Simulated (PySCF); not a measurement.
PySCF input for B(H)(Cl)2(HNMe2) (C2H8BCl2N), SMILES CNC.ClBCl (of its parts, which are bonded in the computed structure), neutral, multiplicity 1, HF/def2-TZVP. Geometry optimised at PBE0-D3(BJ)/def2-SVP. The structure was generated by enumeration; whether it is a known compound was not checked.

```python
import numpy as np
from pyscf import gto, scf, dft, lo
from pyscf.data import radii
from pyscf.prop.polarizability import rks as pol

mol = gto.M(
    atom='''
    B     0.73711855    0.06536014    0.07224877
    H     1.81753208   -0.46468434   -0.07591035
    Cl    0.59082042    0.85626776    1.73176312
    Cl    0.30627250    1.17991536   -1.32751003
    C    -0.17098668   -2.03312324   -1.08394092
    N    -0.35539112   -1.14331670    0.07381278
    C    -1.75326825   -0.69587055    0.21508139
    H    -0.87955938   -2.87256600   -1.04313504
    H    -0.33552698   -1.44356598   -1.99485335
    H     0.86038226   -2.40562444   -1.08830274
    H    -0.10721619   -1.65717395    0.92388602
    H    -2.42495505   -1.56263777    0.28823853
    H    -2.00770609   -0.08672286   -0.66066163
    H    -1.82585532   -0.07175875    1.11366020
    ''',
    basis='def2-TZVP',
    charge=0,
    spin=0,
    max_memory=1600,
    verbose=4,
)
mf = scf.RHF(mol).density_fit(auxbasis='def2-universal-jkfit')
mf.conv_tol = 1e-10
mf.max_cycle = 100
mf.kernel()
mf.analyze()

# [left out here: the lines that compute and print the populations, bond orders, multipoles, ESP charges and polarizability]
```

Output:

```
PySCF version 2.14.0

[INPUT] verbose = 4
[INPUT] num. atoms = 14
[INPUT] num. electrons = 66
[INPUT] charge = 0
[INPUT] spin (= nelec alpha-beta = 2S) = 0
[INPUT] symmetry False subgroup None
[INPUT] Mole.unit = angstrom
[INPUT] Symbol           X                Y                Z      unit          X                Y                Z       unit  Magmom
[INPUT]  1 B      0.737118550000   0.065360140000   0.072248770000 AA    1.392952180837   0.123512764063   0.136530388137 Bohr   0.0
[INPUT]  2 H      1.817532080000  -0.464684340000  -0.075910350000 AA    3.434637853811  -0.878126136974  -0.143449771520 Bohr   0.0
[INPUT]  3 Cl     0.590820420000   0.856267760000   1.731763120000 AA    1.116488782601   1.618111555695   3.272558009422 Bohr   0.0
[INPUT]  4 Cl     0.306272500000   1.179915360000  -1.327510030000 AA    0.578771144486   2.229716880568  -2.508630384313 Bohr   0.0
[INPUT]  5 C     -0.170986680000  -2.033123240000  -1.083940920000 AA   -0.323117996149  -3.842046101088  -2.048351474009 Bohr   0.0
[INPUT]  6 N     -0.355391120000  -1.143316700000   0.073812780000 AA   -0.671591883902  -2.160555436642   0.139485938693 Bohr   0.0
[INPUT]  7 C     -1.753268250000  -0.695870550000   0.215081390000 AA   -3.313196815395  -1.315004757650   0.406444921591 Bohr   0.0
[INPUT]  8 H     -0.879559380000  -2.872566000000  -1.043135040000 AA   -1.662126338492  -5.428363014737  -1.971239536537 Bohr   0.0
[INPUT]  9 H     -0.335526980000  -1.443565980000  -1.994853350000 AA   -0.634054099602  -2.727944344939  -3.769726490171 Bohr   0.0
[INPUT] 10 H      0.860382260000  -2.405624440000  -1.088302740000 AA    1.625886833834  -4.545971350160  -2.056594119214 Bohr   0.0
[INPUT] 11 H     -0.107216190000  -1.657173950000   0.923886020000 AA   -0.202609235219  -3.131604906264   1.745891548114 Bohr   0.0
[INPUT] 12 H     -2.424955050000  -1.562637770000   0.288238530000 AA   -4.582500908881  -2.952957417201   0.544691880247 Bohr   0.0
[INPUT] 13 H     -2.007706090000  -0.086722860000  -0.660661630000 AA   -3.794014648721  -0.163882454139  -1.248469541709 Bohr   0.0
[INPUT] 14 H     -1.825855320000  -0.071758750000   1.113660200000 AA   -3.450366497880  -0.135604384541   2.104512773828 Bohr   0.0

nuclear repulsion = 370.756433738306
number of shells = 102
number of NR pGTOs = 374
number of NR cGTOs = 246
basis = def2-TZVP
ecp = {}


[settings echo left out]
init E= -1079.52536750556
  HOMO = -0.324359524248599  LUMO = 0.0953428284160165  gap/eV = 11.42068
cycle= 1 E= -1078.59017348128  delta_E= 0.935  |g|= 0.58  |ddm|= 2.44
  HOMO = -0.383524745639167  LUMO = 0.06714463372262  gap/eV = 12.26334
cycle= 2 E= -1078.67959174451  delta_E= -0.0894  |g|= 0.325  |ddm|= 0.786
  HOMO = -0.395319893423536  LUMO = 0.105520381102338  gap/eV = 13.62856
cycle= 3 E= -1078.7034087963  delta_E= -0.0238  |g|= 0.0674  |ddm|= 0.232
  HOMO = -0.404533178637543  LUMO = 0.109927796895555  gap/eV = 13.99920
cycle= 4 E= -1078.70508945111  delta_E= -0.00168  |g|= 0.0189  |ddm|= 0.0939
  HOMO = -0.402159046012449  LUMO = 0.109085147658242  gap/eV = 13.91166
cycle= 5 E= -1078.70521130611  delta_E= -0.000122  |g|= 0.00487  |ddm|= 0.0218
  HOMO = -0.402210997765303  LUMO = 0.108977849954137  gap/eV = 13.91016
cycle= 6 E= -1078.70522619044  delta_E= -1.49e-05  |g|= 0.00154  |ddm|= 0.00933
  HOMO = -0.402325540620747  LUMO = 0.109052181280376  gap/eV = 13.91530
cycle= 7 E= -1078.70522807992  delta_E= -1.89e-06  |g|= 0.000438  |ddm|= 0.00384
  HOMO = -0.402303033685677  LUMO = 0.109062024641787  gap/eV = 13.91495
cycle= 8 E= -1078.70522820526  delta_E= -1.25e-07  |g|= 0.00013  |ddm|= 0.000975
  HOMO = -0.40231819786735  LUMO = 0.109066404912951  gap/eV = 13.91548
cycle= 9 E= -1078.70522821391  delta_E= -8.65e-09  |g|= 2.88e-05  |ddm|= 0.000269
  HOMO = -0.402316320033978  LUMO = 0.109065852335753  gap/eV = 13.91542
cycle= 10 E= -1078.7052282144  delta_E= -4.84e-10  |g|= 1.03e-05  |ddm|= 6.49e-05
  HOMO = -0.402316696731095  LUMO = 0.109065937398  gap/eV = 13.91543
cycle= 11 E= -1078.70522821444  delta_E= -4.73e-11  |g|= 2.98e-06  |ddm|= 1.98e-05
  HOMO = -0.402316485540527  LUMO = 0.109065769801042  gap/eV = 13.91542
Extra cycle  E= -1078.70522821445  delta_E= -5.68e-12  |g|= 1.37e-06  |ddm|= 5.89e-06
converged SCF energy = -1078.70522821445
**** SCF Summaries ****
Total Energy =                       -1078.705228214448198
Nuclear Repulsion Energy =             370.756433738305702
One-electron Energy =                -2223.952613751658191
Two-electron Energy =                  774.490951798904234
Two-electron Coulomb Energy =          853.461454339464467
DFT Exchange-Correlation Energy =      -78.970502540560233
HOMO-LUMO gap [eV] =                    13.915419953877622
**** MO energy ****
MO #1   energy= -104.784268603827  occ= 2
MO #2   energy= -104.784237346064  occ= 2
MO #3   energy= -15.6639616477108  occ= 2
MO #4   energy= -11.2960208217906  occ= 2
MO #5   energy= -11.2891215100271  occ= 2
MO #6   energy= -10.5145745467087  occ= 2
[...]
pop of  3 Cl 4px          0.00306
pop of  3 Cl 4py          0.00193
pop of  3 Cl 4pz          0.00250
pop of  3 Cl 5px          0.00023
pop of  3 Cl 5py          0.00023
pop of  3 Cl 5pz          0.00019
pop of  3 Cl 6px          0.00015
pop of  3 Cl 6py          0.00012
pop of  3 Cl 6pz          0.00018
pop of  3 Cl 3dxy         0.00110
pop of  3 Cl 3dyz         0.00829
pop of  3 Cl 3dz^2        0.00236
pop of  3 Cl 3dxz         0.00135
pop of  3 Cl 3dx2-y2      0.00169
pop of  3 Cl 4dxy         0.00011
pop of  3 Cl 4dyz         0.00007
pop of  3 Cl 4dz^2        0.00024
pop of  3 Cl 4dxz         0.00014
pop of  3 Cl 4dx2-y2      0.00011
pop of  3 Cl 4f-3         0.00003
pop of  3 Cl 4f-2         0.00016
pop of  3 Cl 4f-1         0.00038
pop of  3 Cl 4f+0         0.00009
pop of  3 Cl 4f+1         0.00009
pop of  3 Cl 4f+2         0.00019
pop of  3 Cl 4f+3         0.00004
pop of  4 C 1s            1.99999
pop of  4 C 2s            1.02780
pop of  4 C 3s            0.00223
pop of  4 C 4s            0.00125
pop of  4 C 5s            0.00006
pop of  4 C 2px           1.12936
pop of  4 C 2py           1.02374
pop of  4 C 2pz           0.95845
pop of  4 C 3px           0.00261
pop of  4 C 3py           0.00314
pop of  4 C 3pz           0.00355
pop of  4 C 4px           0.00048
pop of  4 C 4py           0.00052
pop of  4 C 4pz           0.00050
pop of  4 C 3dxy          0.00238
pop of  4 C 3dyz          0.00368
pop of  4 C 3dz^2         0.00226
pop of  4 C 3dxz          0.00065
pop of  4 C 3dx2-y2       0.00166
pop of  4 C 4dxy          0.00037
pop of  4 C 4dyz          0.00020
pop of  4 C 4dz^2         0.00032
pop of  4 C 4dxz          0.00006
pop of  4 C 4dx2-y2       0.00019
pop of  4 C 4f-3          0.00046
pop of  4 C 4f-2          0.00002
pop of  4 C 4f-1          0.00121
pop of  4 C 4f+0          0.00004
pop of  4 C 4f+1          0.00010
pop of  4 C 4f+2          0.00002
pop of  4 C 4f+3          0.00044
pop of  5 N 1s            1.99999
pop of  5 N 2s            1.25582
pop of  5 N 3s            0.00120
pop of  5 N 4s            0.00174
pop of  5 N 5s            0.00005
pop of  5 N 2px           1.27415
pop of  5 N 2py           1.33931
pop of  5 N 2pz           1.22355
pop of  5 N 3px           0.00098
pop of  5 N 3py           0.00118
pop of  5 N 3pz           0.00146
pop of  5 N 4px           0.00120
pop of  5 N 4py           0.00133
pop of  5 N 4pz           0.00138
pop of  5 N 3dxy          0.00074
pop of  5 N 3dyz          0.00292
pop of  5 N 3dz^2         0.00131
pop of  5 N 3dxz          0.00043
pop of  5 N 3dx2-y2       0.00140
pop of  5 N 4dxy          0.00009
pop of  5 N 4dyz          0.00015
pop of  5 N 4dz^2         0.00010
pop of  5 N 4dxz          0.00011
pop of  5 N 4dx2-y2       0.00012
pop of  5 N 4f-3          0.00020
pop of  5 N 4f-2          0.00006
pop of  5 N 4f-1          0.00078
pop of  5 N 4f+0          0.00001
pop of  5 N 4f+1          0.00015
pop of  5 N 4f+2          0.00004
pop of  5 N 4f+3          0.00023
pop of  6 C 1s            1.99999
pop of  6 C 2s            1.02934
pop of  6 C 3s            0.00221
pop of  6 C 4s            0.00134
pop of  6 C 5s            0.00007
pop of  6 C 2px           0.85430
pop of  6 C 2py           1.10357
pop of  6 C 2pz           1.15805
pop of  6 C 3px           0.00424
pop of  6 C 3py           0.00298
pop of  6 C 3pz           0.00227
pop of  6 C 4px           0.00039
pop of  6 C 4py           0.00063
pop of  6 C 4pz           0.00063
pop of  6 C 3dxy          0.00249
pop of  6 C 3dyz          0.00259
pop of  6 C 3dz^2         0.00298
pop of  6 C 3dxz          0.00042
pop of  6 C 3dx2-y2       0.00226
pop of  6 C 4dxy          0.00037
pop of  6 C 4dyz          0.00034
pop of  6 C 4dz^2         0.00016
pop of  6 C 4dxz          0.00020
pop of  6 C 4dx2-y2       0.00015
pop of  6 C 4f-3          0.00029
pop of  6 C 4f-2          0.00010
pop of  6 C 4f-1          0.00128
pop of  6 C 4f+0          0.00001
pop of  6 C 4f+1          0.00011
pop of  6 C 4f+2          0.00005
pop of  6 C 4f+3          0.00045
pop of  7 H 1s            0.89008
pop of  7 H 2s            0.00495
pop of  7 H 3s            0.00202
pop of  7 H 2px           0.00055
pop of  7 H 2py           0.00093
pop of  7 H 2pz           0.00005
pop of  8 H 1s            0.86060
pop of  8 H 2s            0.00549
pop of  8 H 3s            0.00247
pop of  8 H 2px           0.00003
pop of  8 H 2py           0.00044
pop of  8 H 2pz           0.00113
pop of  9 H 1s            0.86907
pop of  9 H 2s            0.00523
pop of  9 H 3s            0.00229
pop of  9 H 2px           0.00130
pop of  9 H 2py           0.00020
pop of  9 H 2pz           0.00005
pop of  10 H 1s           0.73077
pop of  10 H 2s           0.00590
pop of  10 H 3s           0.00402
pop of  10 H 2px          0.00031
pop of  10 H 2py          0.00042
pop of  10 H 2pz          0.00112
pop of  11 H 1s           0.89260
pop of  11 H 2s           0.00488
pop of  11 H 3s           0.00199
pop of  11 H 2px          0.00076
pop of  11 H 2py          0.00075
pop of  11 H 2pz          0.00003
pop of  12 H 1s           0.86168
pop of  12 H 2s           0.00548
pop of  12 H 3s           0.00244
pop of  12 H 2px          0.00017
pop of  12 H 2py          0.00063
pop of  12 H 2pz          0.00082
pop of  13 H 1s           0.85647
pop of  13 H 2s           0.00588
pop of  13 H 3s           0.00250
pop of  13 H 2px          0.00011
pop of  13 H 2py          0.00062
pop of  13 H 2pz          0.00091
 [note: PySCF takes these on meta-Lowdin orbitals]
 ** Mulliken atomic charges  **
charge of    0B =      0.06101
charge of    1H =     -0.03937
charge of    2Cl =     -0.27236
charge of    3Cl =     -0.26695
charge of    4C =     -0.16774
charge of    5N =     -0.11217
charge of    6C =     -0.17427
charge of    7H =      0.10142
charge of    8H =      0.12983
charge of    9H =      0.12187
charge of   10H =      0.25745
charge of   11H =      0.09899
charge of   12H =      0.12878
charge of   13H =      0.13352
Dipole moment(X, Y, Z, Debye): -3.14575, -5.84596, -0.51677
Mulliken charges [ 0.1176 -0.0457 -0.3034 -0.3003 -0.2675 -0.0542 -0.2731  0.1292  0.1613
  0.1496  0.2373  0.125   0.1568  0.1675] spin [0. 0. 0. 0. 0. 0. 0. 0. 0. 0. 0. 0. 0. 0.]
lowdin charges [-1.4011  0.0361  0.352   0.3619 -0.2366  0.1773 -0.2463  0.1122  0.1284
  0.1269  0.2272  0.1107  0.1255  0.1257] spin [0. 0. 0. 0. 0. 0. 0. 0. 0. 0. 0. 0. 0. 0.]
meta_lowdin charges [ 0.061  -0.0394 -0.2724 -0.267  -0.1677 -0.1122 -0.1743  0.1014  0.1298
  0.1219  0.2575  0.099   0.1288  0.1335] spin [0. 0. 0. 0. 0. 0. 0. 0. 0. 0. 0. 0. 0. 0.]
IAO charges [ 0.0831 -0.0436 -0.2664 -0.2609 -0.2414 -0.2056 -0.248   0.1308  0.1593
  0.1517  0.2919  0.1282  0.158   0.1631] spin [0. 0. 0. 0. 0. 0. 0. 0. 0. 0. 0. 0. 0. 0.]
bond order B1-H2: Mayer 0.997, Wiberg (Lowdin) 0.903
bond order B1-Cl3: Mayer 1.030, Wiberg (Lowdin) 1.841
bond order B1-Cl4: Mayer 1.029, Wiberg (Lowdin) 1.842
bond order B1-C5: Mayer 0.002, Wiberg (Lowdin) 0.161
bond order B1-N6: Mayer 0.770, Wiberg (Lowdin) 0.988
bond order C5-N6: Mayer 0.919, Wiberg (Lowdin) 1.197
bond order B1-C7: Mayer 0.010, Wiberg (Lowdin) 0.148
bond order C5-C7: Mayer -0.001, Wiberg (Lowdin) 0.149
bond order N6-C7: Mayer 0.915, Wiberg (Lowdin) 1.193
bond order C5-H8: Mayer 0.977, Wiberg (Lowdin) 0.921
bond order C5-H9: Mayer 0.973, Wiberg (Lowdin) 0.908
bond order C5-H10: Mayer 0.974, Wiberg (Lowdin) 0.910
bond order N6-H11: Mayer 0.906, Wiberg (Lowdin) 0.789
bond order C7-H12: Mayer 0.977, Wiberg (Lowdin) 0.922
bond order C7-H13: Mayer 0.971, Wiberg (Lowdin) 0.909
bond order C7-H14: Mayer 0.965, Wiberg (Lowdin) 0.908
dipole / D [-3.1458 -5.846  -0.5168] traceless quadrupole (Buckingham) / D A [[ 1.1243  0.4853 -1.5834]
 [ 0.4853  5.2245  0.645 ]
 [-1.5834  0.645  -6.3488]]
ESP charges [ 0.089  -0.0698 -0.2754 -0.2424 -0.3722  0.0154 -0.3988  0.1475  0.164
  0.1574  0.2881  0.1511  0.1837  0.1623]
Isotropic polarizability 67.5807742444
Polarizability anisotropy 6.61107103116
 [note: both in bohr^3; this anisotropy is taken from the diagonal elements only and depends on the frame. It leaves out xy = 2.34, xz = 0.54 and yz = 2.31, so the rotationally invariant anisotropy is larger]
```

The run converged.

Cost: very roughly 40 core-seconds.
